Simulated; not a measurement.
A nudged elastic band was laid between two geometries of CH$_{7}$O$_{2}$SbSi (12 atoms, charge 0, multiplicity 1).

All numbers below come from an electronic-structure code, RKS PBE0-D4/def2-mTZVP.

| Item | Value |
| --- | --- |
| movable images | 7 |
| climbing image | yes |
| spring | 5.0 eV/Å² |
| optimiser | quadratic models (default) |
| start path | IDPP |
| force threshold | 0.05 eV/Å |
| iteration limit | 40 |
| end points | relaxed |

First end point:

```xyz
12
Properties=species:S:1:pos:R:3
O -1.685 -0.245 1.156
C -0.299 -0.555 1.214
Si 0.722 0.546 0.065
O 2.280 -0.032 0.142
Sb -0.184 0.442 -2.363
H -1.991 -0.401 0.254
H -0.103 -1.615 1.001
H 0.013 -0.383 2.248
H 0.667 1.975 0.499
H 2.982 0.526 -0.204
H -0.577 -1.220 -2.159
H -1.747 0.908 -1.817
```

Last end point:

```xyz
12
Properties=species:S:1:pos:R:3
O -1.669 -0.623 1.626
C -0.269 -0.763 1.395
Si 0.345 0.540 0.167
O 1.984 0.323 0.028
Sb -0.954 0.278 -2.061
H -2.140 -0.882 0.825
H -0.003 -1.781 1.080
H 0.218 -0.605 2.361
H 0.015 1.898 0.690
H 2.426 0.743 -0.715
H 0.239 -0.806 -2.652
H -0.113 1.625 -2.710
```

Task: What changes between the two ends?

Result: No bond is made or broken. The height of Sb5 over the plane of its neighbours goes from 1.09 to -1.08 Å.

Task: Give the energies along the band, and the barrier.

Result: It converged. The highest image is number 4 of 0 to 8, 29.5 kcal/mol above the first end and 28.8 kcal/mol above the last; the last end lies 0.7 kcal/mol above the first. A vibrational analysis at the climbing image gives one clearly imaginary mode, 620i cm⁻¹: a first-order saddle point.

| image | path coordinate (Å) | energy (kcal/mol) | height of Sb5 over the plane of its neighbours (Å) |
| --- | --- | --- | --- |
| 0 | 0.00 | 0.0 | 1.09 |
| 1 | 0.56 | 0.4 | 1.06 |
| 2 | 1.12 | 2.0 | 0.98 |
| 3 | 1.67 | 11.3 | 0.63 |
| 4 | 2.23 | 29.5 | 0.01 |
| 5 | 2.79 | 12.3 | -0.60 |
| 6 | 3.34 | 3.0 | -0.94 |
| 7 | 3.90 | 1.0 | -1.05 |
| 8 | 4.45 | 0.7 | -1.08 |

Task: What is the geometry of the highest image?

Result: 
```xyz
12
Properties=species:S:1:pos:R:3
O -1.512 -0.577 1.532
C -0.106 -0.700 1.445
Si 0.605 0.548 0.226
O 2.229 0.288 0.141
Sb -0.581 0.243 -1.948
H -1.863 -0.592 0.627
H 0.215 -1.719 1.189
H 0.298 -0.486 2.440
H 0.220 1.950 0.529
H 2.700 0.722 -0.578
H -0.622 -1.149 -2.874
H -1.504 1.416 -2.695
```

Task: What are the harmonic wavenumbers there?

Result: 620i, 92, 121, 156, 179, 229, 301, 314, 353, 368, 477, 668, 711, 756, 792, 858, 876, 951, 1090, 1182, 1297, 1432, 1486, 2078, 2106, 2227, 3012, 3077, 3705, 3885 cm⁻¹.

Run time: 4.7 min on 2 threads of Intel(R) Xeon(R) Platinum 8488C (Sapphire Rapids), with other jobs on the host, peak memory 0.49 GiB.
